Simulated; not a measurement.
Md4+, 97 electrons, occupied as [Rn] 5f11. Calculated with a radial shooting solver on a logarithmic mesh with Libxc functionals: Dirac Kohn-Sham, PBE, spin-unpolarised, spherical densities, point nucleus; open shells are shared between the two j in proportion to 2j + 1.

Unscreened Slater integrals over Kohn-Sham orbitals (hartree). Large and small components are both included.

integral           value
F0(5f7/2,5f7/2)  0.89585
F2(5f7/2,5f7/2)  0.44754
F4(5f7/2,5f7/2)  0.29346
F6(5f7/2,5f7/2)  0.21597
F0(5f7/2,5f5/2)  0.90731
F2(5f7/2,5f5/2)  0.45336
F4(5f7/2,5f5/2)  0.29740
G2(5f7/2,5f5/2)  0.45254
G4(5f7/2,5f5/2)  0.29696
G6(5f7/2,5f5/2)  0.21863
F0(5f7/2,6p3/2)  0.67002
F2(5f7/2,6p3/2)  0.28213
G2(5f7/2,6p3/2)  0.16444
G4(5f7/2,6p3/2)  0.12480
F0(5f7/2,6p1/2)  0.75372
G4(5f7/2,6p1/2)  0.18101
F0(5f5/2,5f5/2)  0.91923
F2(5f5/2,5f5/2)  0.45978
F4(5f5/2,5f5/2)  0.30186
F0(5f5/2,6p3/2)  0.67411
F2(5f5/2,6p3/2)  0.27861
G2(5f5/2,6p3/2)  0.15619
G4(5f5/2,6p3/2)  0.11950
F0(5f5/2,6p1/2)  0.75973
G2(5f5/2,6p1/2)  0.23873
F0(6p3/2,6p3/2)  0.58111
F2(6p3/2,6p3/2)  0.31976
F0(6p3/2,6p1/2)  0.62333
G2(6p3/2,6p1/2)  0.31195
F0(6p1/2,6p1/2)  0.68199

Cost: the calculation behind this took 0.29 s of wall time on one thread (processor not recorded).
